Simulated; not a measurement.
Consider the formal exchange of groups at a P–S bond: `NCSP` + `C#C[SiH2][GaH2]` → `P[SiH2][GaH2]` + `C#CSCN`.

Calculated with an electronic-structure code (gas phase, PBE0-D4/def2-TZVP geometries, no zero-point term in ΔE). CCSD(T)/CBS adds triple-zeta CCSD(T) − MP2 to the extrapolated MP2 energy (def2 sets, frozen cores). DFT in def2-TZVPP. For Ga outer-core shells are correlated without core-valence functions, which leaves a few kJ/mol of doubt a bond. Scalar relativity is left out up to krypton. One conformer a species, not always the lowest.

**Question.** Is it downhill or uphill in electronic energy at CCSD(T)/CBS, and by how much? (An estimate is asked.)

**Answer.** Computed: Uphill: ΔE = +48.5 kJ/mol.

**Question.** What do these levels give: revPBE-D4, r2SCAN, r2SCAN0, CCSD/def2-SVP, HF/def2-TZVPP, HF/def2-QZVPP? (An estimate is asked.)

**Answer.** Computed: revPBE-D4 32.2, r2SCAN 37.9, r2SCAN0 40.2, CCSD/def2-SVP 35.5, HF/def2-TZVPP 58.7, HF/def2-QZVPP 59.6 kJ/mol.

**Question.** What do rigid-rotor, harmonic-oscillator terms from PBE0-D4/def2-TZVP frequencies (298.15 K, 1 bar) make of the CCSD(T)/CBS value? (An estimate is asked.)

**Answer.** Computed: ΔZPE = -2.1 kJ/mol, ΔH = +46.6 kJ/mol, ΔS = 2 J/(mol·K), ΔG = +45.9 kJ/mol. Modes under 50 cm⁻¹ make the entropy rough.

Largest T1 diagnostic among the species: 0.014.

At CCSD(T), def2-SVP lies −15.5 kJ/mol from the extrapolated value and def2-TZVPP −3.4 kJ/mol. In def2-TZVPP, CCSD(T) changes the Hartree–Fock value by −13.5 kJ/mol (the triples alone add −2.5 kJ/mol) and MP2 changes it by −13.4 kJ/mol. From PBE to PBE0 (25 % exact exchange), in def2-TZVPP and without D4, ΔE moves by +4.3 kJ/mol.

Wall times of runs on species here (9 to 10 atoms): revPBE-D4/def2-TZVPP single point (4 runs), 2.6 to 3.3 s each; CCSD(T)/def2-SVP single point (4 runs), 3.9 to 7.5 s each; PBE0-D4/def2-TZVP relaxation (4 runs), 34 s to 2.4 min each; PBE0-D4/def2-TZVP vibrational analysis (4 runs), 2.4 to 3.6 min each. They ran on 2 to 4 threads of Arm Neoverse V1 or Arm Neoverse V2 (where recorded). Some hosts were shared, and the program was a development build.
